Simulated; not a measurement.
Consider the substitution at a C–Si bond: `C#CC[SiH2]C` + `N=C(O)Cl` → `C/N=C(/O)Cl` + `C#CC[SiH3]`.

Calculated with an electronic-structure code (gas phase, PBE0-D4/def2-TZVP geometries, no zero-point term in ΔE). CCSD(T)/CBS adds triple-zeta CCSD(T) − MP2 to the extrapolated MP2 energy (def2 sets, frozen cores). Functionals use def2-TZVPP. B3LYP here is the variant with VWN-RPA as its local correlation; programs differ in this. Each species was taken in one conformer, which may not be the lowest.

```csv
level,ΔE (kJ/mol),difference from CCSD(T)/CBS
PBE-D4,65.1,-3.9
r2SCAN-D4,70.4,1.4
PBE0-D4,67.9,-1.1
B3LYP-D4,64.8,-4.2
PBE,64.1,-4.9
r2SCAN,70.0,1.0
PBE0,66.9,-2.1
B3LYP,63.3,-5.7
HF/def2-TZVPP,65.0,-4.0
SCS-MP2/def2-TZVPP,65.6,-3.4
CCSD(T)/def2-TZVPP,67.5,-1.5
MP2/def2-QZVPP,69.9,0.9
SCS-MP2/def2-QZVPP,66.5,-2.5
HF/CBS(def2),64.9,-4.1
MP2/CBS(def2),70.6,1.6
CCSD/CBS(def2),69.6,0.6
CCSD(T)/CBS,69.0,0
```

Largest T1 diagnostic among the species: 0.013.

CCSD(T)/CBS has its own doubt, a few kJ/mol and more with outer-core shells, so smaller differences from it don't rank the levels.

Wall times of runs on species here (6 to 13 atoms): PBE-D4/def2-TZVPP single point (4 runs), 1.8 to 3.7 s each on 2 to 4 threads; PBE0-D4/def2-TZVP vibrational analysis (3 runs), 58 s to 3.1 min each on 2 threads. They ran on various AMD EPYC and Arm Neoverse processors. The hosts were shared, and the program was a development build.
